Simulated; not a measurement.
Reactions of C3H10BN, SMILES `CCCBN`.

Gas-phase electronic energies from the program, PBE0-D4/def2-TZVP geometries. CBS: MP2 limit from def2 TZ/QZ plus the TZ coupled-cluster correction, frozen cores. This one scheme is used for every species. Double bonds are as drawn, so ΔE can hold a change between cis and trans. Elements past krypton have def2 core potentials. For I outer-core shells are correlated without core-valence functions, which leaves a few kJ/mol of doubt a bond. Each species was taken in one conformer, which may not be the lowest.

Problem. Order these by ΔE at CCSD(T)/CBS, lowest first. (Best estimate.)
A. `CCCBN` → `BN(C)CC`
B. `CCCBN` + `CC(O)NC=O` → `NBNC=O` + `CCCC(C)O`
C. `CCCBN` + `N=C(O)S` → `N=C(O)BN` + `CCCS`
D. `CCCBN` → `CC(C)BN`
E. `CCCBN` + `[AlH3]` → `CCC[BH][AlH2]` + NH₃
F. `CCCBN` + `[OH][AlH][I]` → `CC[O][AlH][I]` + `CBN`
G. `CCCBN` + `C#C/N=C/O` → `NB/N=C/O` + `C#CCCC`

Solution. G (-25.9 kcal/mol), B (-23.1 kcal/mol), C (-4.1 kcal/mol), D (-0.2 kcal/mol), F (+7.4 kcal/mol), A (+19.3 kcal/mol), E (+38.8 kcal/mol).

Largest T1 diagnostic: 0.015, for `C#C/N=C/O`.

Wall times of runs on species here: PBE0-D4/def2-TZVP vibrational analysis (13 runs), 6 s to 17 min each. They ran on 2 to 4 threads of various AMD EPYC, Arm Neoverse and Intel Xeon processors (where recorded). Some shared hosts; development build.
